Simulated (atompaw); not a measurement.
Pseudopotential generation for O: PAW (atompaw), PBE, scalar-relativistic.

Input for atompaw 4.2.0.5:

```
O 8
GGA-PBE scalarrelativistic loggrid 1500 logderivrange -4 5 226
2 2 0 0 0 0
2 0 1.5
2 1 4.5
0 0 0
c
v
v
1
2.05 1.85 2.05 1.40
y
-1.2
n
y
-0.35
n
custom rrkj vanderbiltortho sinc
bessel
2.05
2.05
2.05
2.05
PWSCFOUT
UPFDX 0.0125d0 UPFXMIN -7.d0 UPFZMESH 8.d0
END
```

Command:

```bash
atompaw < O.input > O.log
```

Output (summary file):

```
Completed calculations for O (AE)

 Exchange-correlation type: GGA, Perdew-Burke-Ernzerhof

 Radial integration grid is logarithmic
 r0 =   9.4606701E-04 h =   7.5685361E-03   n =      1500 rmax =   8.0000000E+01

 Scalar relativistic calculation

 AEatom converged in  29 iterations
   nz     =   8.00
   delta  =       9.392683538612E-17

 All Electron Orbital energies:
  n  l      occupancy      energy
  1  0      2.0000000E+00 -3.7856446E+01
  2  0      1.5000000E+00 -1.7782990E+00
  2  1      4.5000000E+00 -6.7947657E-01

 Total energy
   Total                    :     -149.45461163362941

 ---
 Completed calculations for O (SC)

 Exchange-correlation type: GGA, Perdew-Burke-Ernzerhof

 Radial integration grid is logarithmic
 r0 =   9.4606701E-04 h =   7.5685361E-03   n =      1500 rmax =   8.0000000E+01

 Scalar relativistic calculation

 SCatom converged in   1 iterations
   nz     =   8.00
   delta  =       2.683550146123E-17

 Valence Electron Orbital energies:
  n  l      occupancy      energy
   2  0      1.5000000E+00 -1.7782990E+00
   2  1      4.5000000E+00 -6.7947657E-01

 Total energy
   Total                    :     -149.45461163318603
   Valence                  :      -40.60929917322882

 PAW parameters:
       lmax =            1
         rc =    2.0511607642555796
        irc =         1016
   rc_shape =    1.8588670699377647
    rc_vloc =    2.0511607642555796
    rc_core =    1.4046200936833133
   Vloc: truncated form - Vps(r)=A.sin(qr)/r for r<rc
   Projector type: RRKJ pseudization + Vanderbilt ortho.
   Sinc^2 compensation charge shape zeroed at   1.8589E+00

 Number of basis functions     4
 No.   n  nodes  l      Energy         Cp coeff         Occ
  1    2    1    0   -0.1778299E+01 -0.8573817E+01  0.1500000E+01
  2  999    2    0   -0.1200000E+01 -0.1566062E+00  0.0000000E+00
  3    2    0    1   -0.6794766E+00 -0.8173022E+02  0.4500000E+01
  4  999    1    1   -0.3500000E+00 -0.1518694E+01  0.0000000E+00

 Eigenvalues of overlap operator (in the basis of projectors):
    1        1.16215988E-02
    2        1.02841703E-01
    3        3.20196342E+01
    4        3.63618608E+02

 Orbital leakage outside PAW augmentation regions
   orb  is_core?  %out_of_sphere
   1 0    T           0.00
   2 0    F           5.99
   2 1    F          12.88

 Summary of PAW energies
   Total valence energy     :    -40.60930526048047
   Smooth energy            :      9.21435410863297
   One center               :    -49.82365936911344
   Smooth kinetic           :      7.73893789532337
   Vloc energy              :      3.00967894955771
   Smooth exch-corr         :     -3.07711329790834
   One-center xc            :    -13.40119457040438
```

The run took about 1.8 s on one core of a shared server CPU.
